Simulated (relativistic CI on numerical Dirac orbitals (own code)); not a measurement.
Bk XXVII: computed level list

Method of calculation: Dirac-Coulomb-Breit CI, KLI orbitals optimised for each configuration, model QED (radiative potential, 1s self-energy scaled to tabulated hydrogen-like ionisation energies), unscaled Slater integrals (own radial code, finite nucleus).

CI space (outside the closed core [Kr] 4d10 4f14): 5s2 5p6 5d3, 5s2 5p6 5d2 5f, 5s2 5p5 5d4, 5s2 5p6 5d2 6s, 5s2 5p6 5d2 5g, 5s 5p6 5d4, 5s2 5p6 5d2 6p, 5s2 5p6 5d 5f 6s, 5s 5p6 5d3 5f, 5s2 5p6 5d 6s 6p, 5s2 5p6 5d 5f2, 5s2 5p6 5f3, 5s2 5p6 5f2 6s, 5s2 5p6 5f2 5g, 5s2 5p6 5f2 6p, 5s2 5p6 5d 6s2, 5s2 5p6 5f 6s2, 5s2 5p6 5g 6s2, 5s2 5p6 6s2 6p, 5s2 5p6 5d 5g2, 5s2 5p6 5f 5g2, 5s2 5p6 5g2 6s, 5s2 5p6 5g3, 5s2 5p6 5g2 6p, 5p6 5d5, 5p5 5d6, 5s2 5p6 5d 5f 6p, 5s2 5p6 5f 6s 6p, 5s2 5p6 5f 5g 6p, 5s2 5p6 5f 6p2. Double excitations out of closed p, d and f shells are left out; levels of such configurations are missing from the list, as are those of other unlisted configurations, and high levels can miss mixing partners. These lack a partner that the ground configuration has and come out too high: 5s 5p6 5d3 5f.

The lowest level is 5s2 5p6 5d3 4F_3/2, with 46 % of that term; Hund's rules for 5s2 5p6 5d3 give 4F with J = 3/2, in agreement.

```tsv
No.	Configuration	Term	J	E (cm⁻¹)	%	Next component (%)	Landé g
1	5s2 5p6 5d3	4F	3/2	0	46	38 2D	0.717
2	5s2 5p6 5d3	4F	5/2	107102	82	15 2D	1.058
3	5s2 5p6 5d3	4P	3/2	118555	39	31 4F	1.187
4	5s2 5p6 5d3	2G	7/2	129096	48	34 4F	1.051
5	5s2 5p6 5d3	4P	1/2	129155	58	41 2P	1.834
6	5s2 5p6 5d3	2H	9/2	131120	45	42 2G	1.047
7	5s2 5p6 5d3	2D	5/2	174191	41	36 4P	1.267
8	5s2 5p6 5d3	4F	7/2	233114	64	33 2G	1.118
9	5s2 5p6 5d3	4F	9/2	243808	51	41 2H	1.139
10	5s2 5p6 5d3	4P	3/2	249949	41	38 2D	1.121
11	5s2 5p6 5d3	2P	1/2	255843	58	41 4P	1.498
12	5s2 5p6 5d3	2D	5/2	259735	38	37 4P	1.283
13	5s2 5p6 5d3	2H	11/2	265080	100		1.089
14	5s2 5p6 5d3	2D	5/2	276752	45	40 2F	1.101
15	5s2 5p6 5d3	2F	7/2	279986	79	19 2G	1.094
16	5s2 5p6 5d3	2D	3/2	315673	76	19 2P	0.907
17	5s2 5p6 5d3	2G	9/2	368113	51	36 4F	1.161
18	5s2 5p6 5d3	2D	3/2	392806	46	39 2P	1.123
19	5s2 5p6 5d3	2D	5/2	413394	60	23 2F	1.167
20	5s2 5p5 5d4	4P°	3/2	923499	21	18 4D°	1.487
21	5s2 5p5 5d4	6D°	5/2	1010455	31	23 4D°	1.519
22	5s2 5p5 5d4	6D°	7/2	1031023	24	22 4D°	1.337
23	5s2 5p5 5d4	4P°	1/2	1031984	29	25 6D°	1.847
24	5s2 5p5 5d4	4F°	9/2	1034858	30	20 4G°	1.248
25	5s2 5p5 5d4	2D°	3/2	1037906	26	23 4F°	1.276
26	5s2 5p5 5d4	4G°	11/2	1051600	34	24 2H°	1.179
27	5s2 5p5 5d4	2G°	7/2	1052560	24	20 2F°	1.070
28	5s2 5p5 5d4	4F°	5/2	1064837	27	19 2F°	1.052
29	5s2 5p5 5d4	4D°	3/2	1068077	23	19 4P°	1.457
30	5s2 5p5 5d4	4D°	5/2	1079143	26	18 4F°	1.272
```

Energies count from the lowest computed level; ° marks odd parity.

The mean weight of the leading LS term, summed over parents, in these 30 levels is 45 %, and that of the leading jj configuration (from the same eigenvectors) 95 %, so jj coupling describes them better and the LS labels are nominal.

At this charge energies of transitions that change n are usually good to better than 1 %, and those within a shell (Δn = 0) to a few per cent. Terms inside the open d or f shell come out 10 to 20 % too wide with unscaled integrals.

LS names give the leading component of a level, which can be under half, so a name can repeat, a term be missing and a line seem to break the LS rules.

Run time: the calculation behind this took 4.8 s of wall time on one thread of Arm Neoverse N1. The host was shared with other jobs, which can slow a run.
